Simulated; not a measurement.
# A basis-limit estimate, worked out

An elementary step of C3H11BS, closed shell (C₃H₉B ([CH3][B]([CH3])[CH3]) + H₂S → C₂H₇BS ([CH3][B]([CH3])[SH]) + CH₄; bonds formed: B1–S6, C2–H5; bonds broken: B1–C2, H5–S6). “Start” is the structure reached by relaxing down from the saddle towards the reactants; PBE0-D4/def2-TZVP structures. The saddle:

```xyz
16
angstrom
B -0.0588 -0.1994 -0.0459
C -0.0832 1.5527 0.0509
C -1.4719 -0.7587 0.4152
C 1.2897 -0.7405 0.5879
H -0.0719 0.7159 -1.1253
S -0.0247 -0.5546 -2.1177
H -0.9606 2.0885 -0.3208
H -0.1422 1.5545 1.1421
H 0.8275 2.0861 -0.2317
H -1.6466 -0.5133 1.4691
H -1.5114 -1.8478 0.3247
H -2.3158 -0.3518 -0.1512
H 2.1906 -0.2770 0.1735
H 1.3016 -0.5515 1.6680
H 1.3808 -1.8215 0.4485
H 1.2970 -0.3816 -2.2873
```

Program: an electronic-structure code. Basis: def2-TZVPP and def2-QZVPP. Cores are frozen in the correlated methods.

Energies in eV:

| quantity | saddle | start |
| --- | --- | --- |
| Hartree–Fock, triple zeta (X = 3) | -14754.87957 | -14756.76652 |
| Hartree–Fock, quadruple zeta (X = 4) | -14755.37934 | -14757.26418 |
| MP2 correlation, X = 3 | -23.90642 | -22.89466 |
| MP2 correlation, X = 4 | -25.44884 | -24.41675 |
| CCSD(T) correlation, X = 3 | -26.66981 | -25.83782 |

(1) Work out the barrier at the basis limit: extrapolate Hartree–Fock as E(X) = E∞ + A exp(−7.88 √X) and the MP2 correlation as E(X) = E∞ + B X^−2.97 (the exponents that Neese and Valeev fitted for def2-TZVPP and QZVPP), then add CCSD(T) − MP2 in triple zeta.

No T1 diagnostic of these runs exceeds 0.011.

Answers

(1) Each step is linear, so take the differences first (saddle − start): Hartree–Fock 1.88695 (X = 3) and 1.88484 (X = 4); MP2 correlation -1.01176 and -1.03209; CCSD(T) correlation -0.83199.
Two points give E∞ = E(4) + w [E(4) − E(3)], with w = 1/(exp(7.88 (2 − √3)) − 1) = 0.1377 for Hartree–Fock and w = 1/((4/3)^2.97 − 1) = 0.7407 for the correlation.
Hartree–Fock: 1.88484 + 0.1377 × (-0.00211) = 1.8845 eV.
MP2 correlation: -1.03209 + 0.7407 × (-0.02033) = -1.0471 eV.
CCSD(T) − MP2: -0.83199 − (-1.01176) = 0.1798 eV.
Sum: 1.8845 + (-1.0471) + 0.1798 = 1.0172 eV, or 23.46 kcal/mol. Plain CCSD(T) in triple zeta gives 1.0550 eV, so the larger basis shifts the result by -0.0378 eV.

Labels in which every atom is bracketed show which atoms are joined, not bond orders.

For scale, one of the runs: CCSD(T)/def2-TZVPP, 320 basis functions, launched by `dft run in.yaml --threads 8 --pin off --events-out ev --progress --plain --max-ram 19148MiB`. The run took 3.6 min on 8 CPU threads of an Arm Neoverse V2 (shared host), with 13 GiB of host memory at its peak.
